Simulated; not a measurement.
The numbers below are computed, except where a source is named.
Xe2+, 52 electrons, occupied as [Kr] 4d10 5s2 5p4. Level of theory: scalar-relativistic Kohn-Sham, PBE, spin-unpolarised, spherical densities, finite nucleus; Fermi nuclear charge, rms radius 4.7859 fm (a radial shooting solver on a logarithmic mesh with Libxc functionals).

Radial electron density D(r) = 4 pi r^2 rho(r):

```
   r/bohr * D(r) (the largest magnitude, 91.3, reaches the edge; | marks zero)
 0.003793 |          *
 0.005058 |               *
 0.006693 |                     *
 0.008855 |                             *
  0.01172 |                                    *
  0.01563 |                                         *
  0.02068 |                                         *
  0.02736 |                                      *
  0.03649 |                                    *
  0.04828 |                                        *
  0.06388 |                                                 *
  0.08452 |                                                      *
   0.1127 |                                               *
   0.1492 |                                      *
   0.1974 |                                           *
   0.2611 |                                            *
   0.3483 |                            *
   0.4608 |               *
   0.6097 |                *
   0.8068 |               *
    1.076 |       *
    1.424 |   *
    1.884 |  *
    2.512 |*
    3.324 *
    4.399 *
     5.82 *
```

D(r) has 4 maxima, at r = 0.0186, 0.0825, 0.235, 0.671 bohr, and minima at 0.0362, 0.155, 0.491 bohr, inside which lie 1.98, 11.16, 28.92 electrons.

The calculation behind this took 0.1 s of wall time on one thread (processor not recorded).
